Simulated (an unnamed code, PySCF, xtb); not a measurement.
Gas-phase reaction R1 + R2 → P1 + P2, each structure at its B3LYP-D3(BJ)/def2-TZVP stationary point, reached from a drawn start (curvature not checked).
R1: Cl4Ti (SMILES [Cl][Ti]([Cl])([Cl])[Cl]), charge 0, multiplicity 1.
P1, Cl3H2NTi (SMILES [NH2][Ti]([Cl])([Cl])[Cl]) (charge 0, multiplicity 1):
```csv
atom,x (Å),y (Å),z (Å)
Ti,0.3800,0.3950,-0.3801
Cl,1.6272,1.6138,0.9529
Cl,1.6707,-0.8944,-1.6212
Cl,-0.9515,1.5613,-1.6784
N,-0.6947,-0.6625,0.6949
H,-0.4333,-0.9898,1.6169
H,-1.5986,-1.0234,0.4152
```
R2: NH3 (SMILES N), charge 0, multiplicity 1.
P2: HCl (SMILES Cl), charge 0, multiplicity 1.

```tsv
level	reaction energy (kcal/mol)
GFN2-xTB	20.24
HF/def2-SVPD	10.48
PBE-D3(BJ)/def2-TZVPPD	17.64
revPBE/def2-TZVPPD	17.75
r2SCAN-D4/def2-TZVPPD	17.97
B97M-V/def2-TZVPPD	18.87
B3LYP-D3(BJ)/def2-TZVPPD	17.03
PBE0-D3(BJ)/def2-TZVPPD	16.89
PBE0-D4/def2-TZVPPD	16.72
M06-2X/def2-TZVPPD	14.89
CAM-B3LYP/def2-TZVPPD	14.92
CAM-B3LYP-D3(BJ)/def2-TZVPPD	15.17
wB97X-V/def2-TZVPPD	14.89
B2PLYP-D3(BJ)/def2-TZVPPD	18.12
MP2/def2-TZVPPD	17.81
SCS-MP2/def2-TZVPPD	16.52
CCSD/def2-SVPD	10.13
CCSD/def2-TZVPPD	14.20
CCSD(T)/def2-TZVPPD	15.93
```

P less R. No zero-point or thermal terms; no spin–orbit coupling.

Correlated levels freeze the cores.

The values were computed with the unnamed code (Gaussian orbitals); PySCF for M06-2X and the D3/D4 terms; xtb for GFN2-xTB. Each number belongs to the level named beside it.

The unnamed code is a quantum-chemistry and plane-wave program.
